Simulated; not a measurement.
Computed order of ionisation of americium. At each step one electron was removed from each of the four highest sub-shells of the ion before, moves of one valence electron (up to charge 6) and mostly the configuration listed by NIST too were tried, and the lowest configuration was kept. Calculated with a radial shooting solver on a logarithmic mesh with Libxc functionals: non-relativistic Kohn-Sham, PBE, spin-polarised, spherical densities, point nucleus. Open shells are filled with parallel spins first.

species  lowest configuration found                 NIST configuration  margin to the next tried (eV)  IE (eV)  NIST IE (eV)       kind
Am                     [Rn] 5f8 7s1  [Rn] 5f7 7s2 lies 1.403 eV higher                          1.403    4.175         5.974       exp.
Am+                        [Rn] 5f8  [Rn] 5f7 7s1 lies 2.283 eV higher                          2.140   12.554          11.7  semi-emp.
Am2+                       [Rn] 5f7                               same                         10.284   30.388          21.7  semi-emp.
Am3+                       [Rn] 5f6                               same                          7.170   45.791          36.8  semi-emp.
Am4+                       [Rn] 5f5                               same                          4.746   62.369            50     theory
Am5+                       [Rn] 5f4                               same                          1.994   78.942            68     theory
Am6+                   [Hg] 5f4 6p5      [Rn] 5f3 lies 1.038 eV higher                          1.038   91.639            95     theory
Am7+                   [Hg] 5f4 6p4  [Hg] 5f3 6p5 lies 3.605 eV higher                          3.605   104.48           110     theory
Am8+                   [Hg] 5f4 6p3  [Hg] 5f3 6p4 lies 6.521 eV higher                          6.521   123.04           125     theory
Am9+                   [Hg] 5f4 6p2  [Hg] 5f3 6p3 lies 4.174 eV higher                          4.174   137.09           141     theory
Am10+                  [Hg] 5f4 6p1  [Hg] 5f3 6p2 lies 6.493 eV higher                          6.493   151.29           163     theory
Am11+                      [Hg] 5f4             differs (not computed)                          9.026   177.38           184     theory
Am12+                      [Hg] 5f3             differs (not computed)                          5.342   199.30           206     theory
Am13+                      [Hg] 5f2             differs (not computed)                          2.070   220.52           225     theory

Reference values: NIST Atomic Spectra Database (exp. = measured, semi-emp. = semi-empirical, theory = theoretical value adopted there). Relativity is left out here, which matters for elements this heavy. Open shells are spherical and high-spin; term and fine-structure splittings are not resolved. Tried without a valid solution: [Rn] 5f9.

Time and hardware: 15 timed runs behind this needed 0.2 to 0.26 s of wall time each (median 0.22 s), on one thread (processor not recorded).
